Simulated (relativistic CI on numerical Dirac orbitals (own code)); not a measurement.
What each ingredient does to the levels of Fr LXIX

Base calculation: Dirac-Coulomb-Breit CI, separate exchange-only KLI orbitals for each configuration, model QED (radiative potential, 1s self-energy scaled to tabulated hydrogen-like ionisation energies), unscaled Slater integrals.

CI space (outside the closed core [Ne]): 3s²3p⁶3d, 3s²3p⁵3d², 3s3p⁶3d², 3s²3p⁶4s, 3s²3p⁶4p, 3s²3p⁶4d, 3s²3p⁵3d4s, 3s²3p⁶4f, 3s²3p⁵3d4p, 3p⁶3d³, 3p⁵3d⁴, 3p⁵3d³4s. Double excitations out of closed p, d and f shells are left out; levels of such configurations are missing from the list, as are those of other unlisted configurations, and high levels can miss mixing partners. These lack a partner that the ground configuration has and come out too high: 3s²3p⁵3d4p.

The lowest level and the first level of each name with at least 55 % of one term (blank where a level has no safe partner in the second run):

```tsv
Level	Base (eV)	Shift (eV)
3s²3p⁶3d ²D3/2	0.00	0.00
3s²3p⁶3d ²D5/2	164.62	-164.62
3s²3p⁵3d² ⁴D°1/2	318.43	-48.40
3s²3p⁵3d² ⁴G°9/2	475.42	-191.85
3s²3p⁵3d² ²H°11/2	488.78	
3s²3p⁵3d² ²G°9/2	510.87	
3s²3p⁵3d² ²F°5/2	542.81	
3s²3p⁵3d² ²P°1/2	550.31	-245.30
3s²3p⁵3d² ⁴G°11/2	639.23	
3s3p⁶3d² ⁴F3/2	1363.37	-847.17
3s3p⁶3d² ⁴F7/2	1523.88	-1007.68
3s3p⁶3d² ⁴P3/2	1537.33	-1002.99
3s3p⁶3d² ²G9/2	1544.19	
3s3p⁶3d² ²F5/2	1548.09	
3s3p⁶3d² ²G7/2	1555.06	
3s3p⁶3d² ²P1/2	1565.10	-1000.03
3s3p⁶3d² ⁴F9/2	1690.08
```

At this charge energies of transitions that change n are usually good to better than 1 %, and those within a shell (Δn = 0) to a few per cent.

Q: One thing was changed in a second run, which moved the levels as shown. Which?
A. configuration mixing switched off
B. QED terms removed
C. Breit term removed
D. non-relativistic limit
E. P86 correlation estimate

A: D. Non-relativistic limit. Without relativity the fine structure collapses and s electrons lose their extra binding.

LS names give the leading component of a level, which can be under half, so a name can repeat, a term be missing and a line seem to break the LS rules.

Cost: of two timed runs behind this, the shorter took 0.2 s of wall time and the longer 0.38 s, on one thread of Intel Xeon 6975P-C (Granite Rapids). The hosts were shared with other jobs.
